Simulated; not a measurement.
A set of 12 reactions (redistribution), with CCSD(T)/CBS values in kJ/mol:

| reaction | ΔE |
| --- | --- |
| `CBO[SiH](O)F` + `CC[NH][GeH3]` → `O[SiH](F)[NH][GeH3]` + `CBOCC` | 33.5 |
| `O[SiH2]C[AsH2]` + `CO[SiH](C)[SiH3]` → `C[SiH]([SiH3])[AsH2]` + `COC[SiH2]O` | 127.7 |
| `C[SiH2]CB(F)F` + `C=[CH][GeH3]` → `C[SiH2][GeH3]` + `C=CCB(F)F` | 18.0 |
| `F[SiH2]OP` + `B[SiH](C)C` → `B[SiH2]F` + `C[SiH](C)OP` | 6.3 |
| `BBC[SiH3]` + `C[SiH]([SiH3])[NH][AlH2]` → `BB(C)C[SiH3]` + `[AlH2][NH][SiH2][SiH3]` | 1.5 |
| `OB(F)[SiH2]Br` + `C[O][SnH2][Br]` → `CO[SiH2]B(O)F` + `[Br][SnH2][Br]` | -72.2 |
| `O[Si](O)(F)[SiH3]` + `B[CH2][GaH2]` → `B[Si](O)(O)F` + `[SiH3][CH2][GaH2]` | 47.3 |
| `CB[CH2][GaH2]` + `NCO[SiH2]Cl` → `CBOCN` + `Cl[SiH2][CH2][GaH2]` | -26.1 |
| `BCS[SiH](F)Cl` + `F[SiH2]O[SiH3]` → `F[SiH](Cl)O[SiH3]` + `BCS[SiH2]F` | 17.5 |
| `CO[Si](C)(N)Br` + `C=[CH][AlH][CH3]` → `CO[SiH](C)N` + `C=[C](Br)[AlH][CH3]` | 156.6 |
| `[BH2][Zn][OH]` + `N=C(O)BN` → `BBC(=N)O` + `[NH2][Zn][OH]` | 156.8 |
| `[AlH2][O][SiH3]` + `O[SiH2]OP` → `O[SiH2][O][AlH2]` + `[SiH3]OP` | -0.3 |

Isolated molecules relaxed with PBE0-D4/def2-TZVP; ΔE leaves out vibrations. CCSD(T)/CBS adds triple-zeta CCSD(T) − MP2 to the extrapolated MP2 energy (def2 sets, frozen cores). DFT in def2-TZVPP. B3LYP here is the variant with VWN-RPA as its local correlation; programs differ in this. Elements past krypton have def2 core potentials. For As, Br, Ga, Ge, Sn outer-core shells are correlated without core-valence functions, which leaves a few kJ/mol of doubt a bond. Scalar relativity is left out up to krypton. One conformer a species, not always the lowest. Close contacts that the SMILES don't draw, and that count in the energies: Ga···Cl 2.78 Å in `Cl[SiH2][CH2][GaH2]`; S···B 2.11 Å in `BCS[SiH](F)Cl`.

Question: Give the mean, mean absolute and largest difference (level minus CCSD(T)/CBS, kJ/mol) for: PBE-D4, ωB97X-V, ωB97M-V, PBE, r2SCAN, B3LYP, HF/def2-TZVPP, MP2/def2-TZVPP, SCS-MP2/def2-TZVPP, CCSD/def2-TZVPP, SCS-MP2/def2-QZVPP, HF/CBS(def2), MP2/CBS(def2), CCSD/CBS(def2). (Estimate.)

Answer: The calculation gave: 
```csv
level,mean,mean absolute,largest
PBE-D4,-2.0,7.8,-22.2
ωB97X-V,-2.1,2.3,-6.7
ωB97M-V,0.0,2.4,8.7
PBE,-2.3,7.2,-20.5
r2SCAN,-0.7,3.4,8.9
B3LYP,-2.5,4.8,-13.3
HF/def2-TZVPP,-3.8,10.4,-46.0
MP2/def2-TZVPP,2.2,2.5,8.6
SCS-MP2/def2-TZVPP,0.4,2.7,8.0
CCSD/def2-TZVPP,-1.1,2.1,-8.4
SCS-MP2/def2-QZVPP,0.6,2.8,8.9
HF/CBS(def2),-3.8,11.0,-46.5
MP2/CBS(def2),2.5,2.6,8.2
CCSD/CBS(def2),-0.7,2.3,-8.7
```

The largest T1 diagnostic in the set is 0.017, for `[NH2][Zn][OH]` (customary mark 0.02).

CCSD(T)/CBS is a level of theory with its own doubt, and the functionals carry their triple-zeta basis error, so these figures describe this set and don't rank the functionals.

Wall times of runs on species here (5 to 15 atoms): PBE-D4/def2-TZVPP single point (48 runs), 0.85 to 8.5 s each on 2 to 4 threads, plus one NVIDIA H100 GPU for 5 of the runs; wB97X-V/def2-TZVPP single point (48 runs), 2 to 20 s each on 2 to 4 threads, plus one NVIDIA H100 GPU for 5 of the runs; B97M-V/def2-TZVPP single point (31 runs), 2 to 16 s each on 2 to 4 threads; MP2/def2-QZVPP single point (46 runs), 3.2 to 98 s each on 2 to 4 threads, plus one NVIDIA H100 GPU for 7 of the runs; PBE0-D4/def2-TZVP relaxation (48 runs), 3.8 s to 2.7 min each on 2 to 4 threads, plus one NVIDIA H100 GPU for 7 of the runs; PBE0-D4/def2-TZVP vibrational analysis (31 runs), 22 s to 5 min each on 2 to 4 threads, plus one NVIDIA H100 GPU for 2 of the runs. They ran on various AMD EPYC, Arm Neoverse and Intel Xeon processors (where recorded). Some hosts and some GPUs were shared, so the times are rough. The program was a development build.
